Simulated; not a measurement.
A geometry optimisation was started from the structure below. C3H12Si2 (intended: SMILES CC(C)([SiH3])[SiH3]), positions of C2 and Si4 exchanged.

```xyz
17

C     -0.0796    -0.9559     1.2958
C     -1.5116     0.9840    -0.1252
C      0.0632    -1.0562    -1.2164
Si    -0.0011    -0.1306     0.0052
Si     1.5275     0.9661     0.0482
H     -0.9849    -1.6008     1.2922
H     -0.1265    -0.2923     2.1866
H      0.8126    -1.6114     1.3948
H      0.1203    -0.4657    -2.1567
H     -0.8396    -1.7029    -1.2640
H      0.9579    -1.7135    -1.1614
H     -2.7278     0.1585    -0.1614
H     -1.5654     1.8804     1.0394
H     -1.4292     1.7847    -1.3560
H      1.4590     1.8625     1.2120
H      2.7301     0.1262     0.1501
H      1.5952     1.7668    -1.1834
```
Charge 0, spin multiplicity 1.

Problem. What does the optimisation end at, by PBE0/def2-TZVP, restricted as run?

Solution. After 8 energy evaluations the energy has fallen by 230.4 kcal/mol and it ends at an isomer of the intended molecule, SMILES C[Si](C)(C)[SiH3]. The exchange had already put Si4 at the centre and C2 among three hydrogens, so no atom migrates: the bonds relax to their proper lengths. Against the start: Newly counted as bonds: C2–H12 (1.47 → 1.09 Å), C2–H13 (1.47 → 1.09 Å), C2–H14 (1.47 → 1.09 Å). The end point (C3v): minimum.

Final geometry:
```xyz
17

C     -0.2078    -1.1000     1.5733
C     -1.6341     1.0222    -0.1337
C     -0.0334    -1.2225    -1.4942
Si    -0.1167    -0.0800    -0.0034
Si     1.8158     1.2598     0.0529
H     -1.1001    -1.7333     1.5677
H     -0.2565    -0.4607     2.4582
H      0.6640    -1.7507     1.6772
H      0.0211    -0.6558    -2.4270
H     -0.9235    -1.8574    -1.5393
H      0.8416    -1.8754    -1.4469
H     -2.5447     0.4161    -0.1613
H     -1.7087     1.6997     0.7205
H     -1.6085     1.6293    -1.0420
H      1.8026     2.1879     1.2205
H      3.0502     0.4287     0.1562
H      1.9390     2.0921    -1.1788
```

The intended structure (SMILES CC(C)([SiH3])[SiH3]) lies 27.2 kcal/mol higher at this level. Bonds are judged by distance (1.2 times the sum of covalent radii, 1.32 for bridging hydrogen, 1.5 where pieces are held stiffly; atoms across a flat four-ring of two O, N, S or halogen bridges, and doubly bridged s-block atoms, are not joined).
